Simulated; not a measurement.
Reactions of CH$_{8}$BFSi$_{2}$, SMILES `B[SiH2][SiH2]CF`.

Calculated with an electronic-structure code (gas phase, PBE0-D4/def2-TZVP geometries, no zero-point term in ΔE). CCSD(T)/CBS is the MP2 limit (def2-TZVPP, def2-QZVPP) plus CCSD(T) − MP2 in def2-TZVPP, frozen cores. This one scheme is used for every species. DFT in def2-TZVPP. One conformer a species, not always the lowest. Close contacts that the SMILES don't draw, and that count in the energies: F···B 1.84 Å in `B[SiH2][SiH2]CF`; Cl···B 2.10 Å in `B[SiH2][SiH2][SiH2]Cl`.

```tsv
reaction	MP2/CBS(def2) (kJ/mol)	PBE0-D4 (kJ/mol)	CCSD(T)/CBS(def2) (kJ/mol)
`B[SiH2][SiH2]CF` + `CC(C)F` → `BC(C)(C)F` + `FC[SiH2][SiH3]`	7	17	9
`B[SiH2][SiH2]CF` + CH₃SH → `CSCF` + `B[SiH2][SiH3]`	18	18	18
`B[SiH2][SiH2]CF` + `NC(=O)S` → `BNC(=O)S` + `FC[SiH2][SiH3]`	-133	-121	-130
`B[SiH2][SiH2]CF` + `C=N` → `B[SiH2]N=C` + `FC[SiH3]`	-16	4	-10
`B[SiH2][SiH2]CF` + `C=O` → `B[SiH2]C=O` + `FC[SiH3]`	41	49	40
`B[SiH2][SiH2]CF` + `[SiH3]Cl` → `B[SiH2][SiH2][SiH2]Cl` + `CF`	-40	-54	-36
`B[SiH2][SiH2]CF` + `COCS` → `B[SiH2]COC` + `FC[SiH2]S`	-62	-45	-58
`B[SiH2][SiH2]CF` + `CC1(O)C=N1` → `BC1(C)C=N1` + `O[SiH2][SiH2]CF`	-157	-126	-145
`B[SiH2][SiH2]CF` + CH₃OH → `BOC` + `FC[SiH2][SiH3]`	-156	-145	-154
```

Largest T1 diagnostic: 0.016, for `B[SiH2]C=O`.

Wall-clock times of runs on species here (4 to 14 atoms): PBE0-D4/def2-TZVPP single point (25 runs), 0.35 to 6.5 s each; PBE0-D4/def2-TZVP vibrational analysis (20 runs), 4 s to 4.8 min each. They ran on 2 to 4 threads of various AMD EPYC, Arm Neoverse and Intel Xeon processors (where recorded). Some hosts were shared, so the times are rough. The program was a development build.
